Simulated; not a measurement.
Reactions of `C=CCC[SiH3]`.

Calculated with an electronic-structure code (gas phase, PBE0-D4/def2-TZVP geometries, no zero-point term in ΔE). CCSD(T)/CBS is the MP2 limit (def2-TZVPP, def2-QZVPP) plus CCSD(T) − MP2 in def2-TZVPP, frozen cores. This one scheme is used for every species. Functionals use def2-TZVPP. def2 core potentials past Kr. For As, Ge, In outer-core shells are correlated without core-valence functions, which leaves a few kJ/mol of doubt a bond. Scalar relativity is left out up to krypton. One conformer a species, not always the lowest.

| reaction | ωB97X-V (kJ/mol) |
| --- | --- |
| `C=CCC[SiH3]` + `N[AsH2]` → `N[AsH][SiH3]` + `C=CCC` | -33 |
| `C=CCC[SiH3]` + H–F → `C=CCF` + `C[SiH3]` | 22 |
| `C=CCC[SiH3]` + `[NH2][In]([OH])[SH]` → `[NH2][In]([SH])[O][SiH3]` + `C=CCC` | -115 |
| `C=CCC[SiH3]` + `[OH][GeH2][O][SiH3]` → `[SiH3][O][GeH2][O][SiH3]` + `C=CCC` | -109 |

**Question.** Give the CCSD(T)/CBS values in the same order. (An estimate is asked.)

**Answer.** Computed: -35, 39, -118, -111 kJ/mol.

Largest T1 diagnostic: 0.015, for `[NH2][In]([OH])[SH]`.

Wall-clock times of runs on species here: PBE0-D4/def2-TZVP vibrational analysis (8 runs), 1.2 s to 2.5 min each. They ran on 2 to 8 threads of various AMD EPYC, Arm Neoverse and Intel Xeon processors (where recorded). Some shared hosts; development build.
